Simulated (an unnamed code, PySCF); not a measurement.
C$_{5}$H$_{13}$InO (SMILES C[CH2][In]([CH2]C)[O]C), singlet, at a GFN2-xTB geometry (such geometries of metal compounds can be far from the true shape) (all electrons, no relativity), with bond 14-10 at 2.4 times its length. Base run: CASSCF(6,4)/STO-3G run with PySCF.

Here is a job for PySCF.
```python
from pyscf import gto, scf, mcscf
import numpy

mol = gto.Mole()
mol.atom = '''
    In    0.280161   -0.131113    0.189599
    C     1.807747    1.600543    0.108397
    C     1.314625    2.732952   -0.770926
    H     2.737186    1.175094   -0.271480
    H     1.967228    1.929099    1.135512
    H     0.391332    3.158301   -0.373353
    H     1.119005    2.379095   -1.784934
    H     2.059154    3.531335   -0.827455
    C     0.049825   -2.157214    1.216677
    C    -1.413889   -2.531009    1.330705
    H     0.533821   -2.086255    2.191703
    H     0.596842   -2.874857    0.604022
    H    -1.889981   -2.484265    0.351906
    H    -2.675018   -0.884406    2.926914
    H    -1.523748   -3.544622    1.723513
    O    -1.353433    0.017341   -0.962893
    C    -1.889660    0.927121   -1.874723
    H    -1.360324    0.896037   -2.835268
    H    -2.937750    0.659063   -2.056471
    H    -1.865733    1.958343   -1.501491
'''
mol.basis = 'sto-3g'
mol.charge = 0
mol.spin = 0
mol.verbose = 4
mol.build()

mf = scf.RHF(mol)
mf.kernel()
mc = mcscf.CASSCF(mf, 4, 6)
mc.fix_spin_(ss=0.0)
mc.kernel()
occ = numpy.linalg.eigvalsh(mc.fcisolver.make_rdm1(mc.ci, mc.ncas, mc.nelecas))[::-1]
ss = mc.fcisolver.spin_square(mc.ci, mc.ncas, mc.nelecas)[0]
print('natural occupations', occ.round(4), ' <S^2>', round(ss, 4))
```

Programs used: unnamed code, PySCF; a row that names a program was run with it.

The base run was repeated with changes; each row names its change, and settings that it needs were set with it.

```csv
change,ΔE vs base (kcal/mol),natural occupations,<S^2> of the state,outcome
base,0.000,2.00 2.00 1.30 0.70,0.00,converged
start = MP2 natural orbitals,-,-,-,not converged
fix_spin_ = off,0.000,2.00 2.00 1.30 0.70,0.00,converged
correction = SC-NEVPT2,___,2.00 2.00 1.30 0.70,0.00,converged
code = unnamed,0.013,-,-,converged
orbitals = fixed (CASCI); correction = SC-NEVPT2,-199.3,2.00 2.00 1.32 0.68,0.00,converged
orbitals = fixed (CASCI),___,2.00 2.00 1.32 0.68,0.00,converged
conv_tol = 1e-5,0.033,2.00 2.00 1.30 0.70,0.00,converged
state_average = 2 states,7.07,-,-,converged
"active space = 6 electrons, 5 orbitals",___,___,0.00,converged
"code = unnamed; correction = SC-NEVPT2, all electrons",-199.1,-,-,converged
```

Some entries are withheld; supply them.


- correction = SC-NEVPT2, ΔE vs base (kcal/mol): -200.2
- orbitals = fixed (CASCI), ΔE vs base (kcal/mol): 8.88
- active space = 6 electrons, 5 orbitals, ΔE vs base (kcal/mol): -7.26
- active space = 6 electrons, 5 orbitals, natural occupations: 2.00 1.98 1.30 0.70 0.02

Active orbitals are taken around the Fermi level unless the row says otherwise; CASSCF can end in different local minima, and two programs can end on different orbitals. State-averaged rows give the lowest state.

The unnamed code warned in this series: the state or the total is in doubt.
